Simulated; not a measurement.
The numbers below are computed, except where a source is named.
All-electron atom: Np IV in [Rn] 5f4. Level of theory: Dirac Kohn-Sham, Slater X-alpha with alpha = 0.621, spin-unpolarised, spherical densities, finite nucleus; open shells fill j = l - 1/2 first; Fermi nuclear charge, rms radius 5.7436 fm (a radial shooting solver on a logarithmic mesh with Libxc functionals).

Unscreened Slater integrals over Kohn-Sham orbitals (hartree). Large and small components are both included. Empty in this configuration: 5f7/2.

F0(5f5/2,5f5/2): 0.66872
F2(5f5/2,5f5/2): 0.32819
F4(5f5/2,5f5/2): 0.21228
F0(5f5/2,6p3/2): 0.54778
F2(5f5/2,6p3/2): 0.24681
G2(5f5/2,6p3/2): 0.16976
G4(5f5/2,6p3/2): 0.12425
F0(5f5/2,6p1/2): 0.59909
G2(5f5/2,6p1/2): 0.22076
F0(5f5/2,6s1/2): 0.63895
G3(5f5/2,6s1/2): 0.21096
F0(5f5/2,5f7/2): 0.65997
F2(5f5/2,5f7/2): 0.32345
F4(5f5/2,5f7/2): 0.20905
G2(5f5/2,5f7/2): 0.32311
G4(5f5/2,5f7/2): 0.20887
G6(5f5/2,5f7/2): 0.15251
F0(6p3/2,6p3/2): 0.49184
F2(6p3/2,6p3/2): 0.26955
F0(6p3/2,6p1/2): 0.52183
G2(6p3/2,6p1/2): 0.26894
F0(6p3/2,6s1/2): 0.54271
G1(6p3/2,6s1/2): 0.32053
F0(6p3/2,5f7/2): 0.54344
F2(6p3/2,5f7/2): 0.24800
G2(6p3/2,5f7/2): 0.17491
G4(6p3/2,5f7/2): 0.12735
F0(6p1/2,6p1/2): 0.56104
F0(6p1/2,6s1/2): 0.58926
G1(6p1/2,6s1/2): 0.40482
F0(6p1/2,5f7/2): 0.59334
G4(6p1/2,5f7/2): 0.16028
F0(6s1/2,6s1/2): 0.62364
F0(6s1/2,5f7/2): 0.63194
G3(6s1/2,5f7/2): 0.21225
F0(5f7/2,5f7/2): 0.65154
F2(5f7/2,5f7/2): 0.31911
F4(5f7/2,5f7/2): 0.20613
F6(5f7/2,5f7/2): 0.15045

Timing: the calculation behind this took 0.24 s (wall time) on one thread (processor not recorded).
